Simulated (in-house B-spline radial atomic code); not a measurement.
Ionisation energies along the 63-electron series, configuration 1s2 2s2 2p6 3s2 3p6 3d10 4s2 4p6 4d10 4f14 5s2 5p1/2(1), as differences of self-consistent energies. Dirac energy differences include first-order Breit, QED and recoil terms. NIST's values go from ground level to ground level; the uncertainty of those that are theory runs from under 0.1 % in few-electron ions to several per cent in heavy many-electron ones. Computed with an all-electron radial atomic-structure program (B-spline basis): Dirac-Hartree-Fock, jj configuration that fills j = l - 1/2 first, finite nuclei.

```tsv
ion	configuration after	ionisation energy (eV)	IE/(q+1)² (eV)	-ε less Coulomb ΔSCF (eV)	Breit and QED recoil part (eV)	tabulated value (eV)	computed minus tabulated (eV)
Ir14+	[Kr] 4d10 4f14 5s2	318.1	1.414	0.46443	-0.45503	329	-10.9
Pt15+	[Kr] 4d10 4f14 5s2	350.6	1.3696	0.45977	-0.50356	358	-7.4
Au16+	[Kr] 4d10 4f14 5s2	384.5	1.3304	0.4569	-0.55559	392	-7.5
Hg17+	[Kr] 4d10 4f14 5s2	419.8	1.2956	0.45544	-0.61125	429	-9.2
Tl18+	[Kr] 4d10 4f14 5s2	456.4	1.2643	0.45514	-0.67069	467	-10.6
Pb19+	[Kr] 4d10 4f14 5s2	494.5	1.2361	0.4558	-0.73403	507	-12.5
Bi20+	[Kr] 4d10 4f14 5s2	533.9	1.2106	0.45725	-0.80145	550	-16.1
Po21+	[Kr] 4d10 4f14 5s2	574.7	1.1875	0.45939	-0.8731	590	-15.3
At22+	[Kr] 4d10 4f14 5s2	617.0	1.1664	0.46212	-0.94917	630	-13.0
Rn23+	[Kr] 4d10 4f14 5s2	660.7	1.1471	0.46537	-1.0298	680	-19.3
Fr24+	[Kr] 4d10 4f14 5s2	705.8	1.1293	0.46908	-1.1153	720	-14.2
Ra25+	[Kr] 4d10 4f14 5s2	752.4	1.113	0.47322	-1.2057	770	-17.6
Ac26+	[Kr] 4d10 4f14 5s2	800.4	1.098	0.47774	-1.3013	820	-19.6
Th27+	[Kr] 4d10 4f14 5s2	849.9	1.0841	0.48261	-1.4024	870	-20.1
Pa28+	[Kr] 4d10 4f14 5s2	900.9	1.0713	0.48784	-1.5091	920	-19.1
U29+	[Kr] 4d10 4f14 5s2	953.4	1.0594	0.49337	-1.6217	970	-16.6
Np30+	[Kr] 4d10 4f14 5s2	1007.4	1.0483	0.49923	-1.7405	1020	-12.6
Pu31+	[Kr] 4d10 4f14 5s2	1063.0	1.0381	0.50539	-1.8657	1070	-7.0
Am32+	[Kr] 4d10 4f14 5s2	1120.1	1.0286	0.51185	-1.9977	1130	-9.9
Cm33+	[Kr] 4d10 4f14 5s2	1178.8	1.0197	0.51862	-2.1367	1180	-1.2
```

Time and hardware: 40 timed runs behind this took 0.61 to 2.5 s of wall time each (median 1 s), on one thread (processor not recorded).
